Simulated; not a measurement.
The numbers below are computed, except where a source is named.
Ca10+, 10 electrons, occupied as [Ne].

Code: a radial shooting solver on a logarithmic mesh with Libxc functionals. Model: scalar-relativistic Kohn-Sham, r2SCAN, spin-polarised, spherical densities, finite nucleus; meta-GGA in the generalised Kohn-Sham scheme; Fermi nuclear charge, rms radius 3.4776 fm.

Energy parts (eV):
part                      energy
total                 -17515.815
kinetic                17647.535
electron-nucleus      -39072.759
Hartree                 4734.353
exchange-correlation    -824.944

Orbitals (lengths in bohr, moments of r in powers of bohr; <r^-3> diverges for s and p1/2; r(90%) holds 90 % of the orbital's charge):
orbital  occ.  eigenvalue (eV)  <1/r>  <r^-3>  r(90%)
1s          2        -4207.414  19.75       -   0.137
2s          2        -644.1458  4.115       -   0.556
2p          6        -563.8231  4.011   193.6   0.527

The highest occupied level is 2p at -563.82 eV. Summed over all electrons, <r^2> = 1.078 bohr^2, which gives a Langevin (diamagnetic) susceptibility term of -0.854 x 10^-6 cm^3/mol. The density falls to 0.001 e/bohr^3 at r = 1.17 bohr. The electron density at the nucleus is 6139 e/bohr^3 (large components only).

Run time: the calculation behind this took 0.07 s of wall time on one thread (processor not recorded).
